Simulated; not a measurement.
All-electron atom: Es V in [Rn] 5f9. All-electron calculation, non-relativistic Kohn-Sham, BLYP, spin-unpolarised, spherical densities, point nucleus; relativity is left out, which matters for an element this heavy. Program: a radial shooting solver on a logarithmic mesh with Libxc functionals.

Unscreened Slater integrals over Kohn-Sham orbitals (eV).

\begin{tabular}{lr}
integral & value \\ \hline
F0(5f,5f) & 25.023 \\
F2(5f,5f) & 12.635 \\
F4(5f,5f) & 8.3321 \\
F6(5f,5f) & 6.1499 \\
F0(5f,6p) & 17.721 \\
F2(5f,6p) & 7.0893 \\
G2(5f,6p) & 3.6032 \\
G4(5f,6p) & 2.8263 \\
F0(5f,6s) & 19.069 \\
G3(5f,6s) & 3.9916 \\
F0(5f,5d) & 28.002 \\
F2(5f,5d) & 13.942 \\
F4(5f,5d) & 9.1960 \\
G1(5f,5d) & 17.101 \\
G3(5f,5d) & 10.670 \\
G5(5f,5d) & 7.6519 \\
F0(6p,6p) & 15.129 \\
F2(6p,6p) & 8.3495 \\
F0(6p,6s) & 15.822 \\
G1(6p,6s) & 10.976 \\
F0(6p,5d) & 18.537 \\
F2(6p,5d) & 5.8314 \\
G1(6p,5d) & 1.4519 \\
G3(6p,5d) & 1.4632 \\
F0(6s,6s) & 16.654 \\
F0(6s,5d) & 20.103 \\
G2(6s,5d) & 2.0249 \\
F0(5d,5d) & 32.326 \\
F2(5d,5d) & 17.141 \\
F4(5d,5d) & 11.720 \\
\end{tabular}

Derived for the open shells (J is the average intra-shell exchange parameter used in DFT+U). 5f: F4/F2 = 0.659, F6/F2 = 0.487, J = (286 F2 + 195 F4 + 250 F6)/6435 = 1.053 eV.

Timing: the calculation behind this took 0.12 s on one thread (processor not recorded).
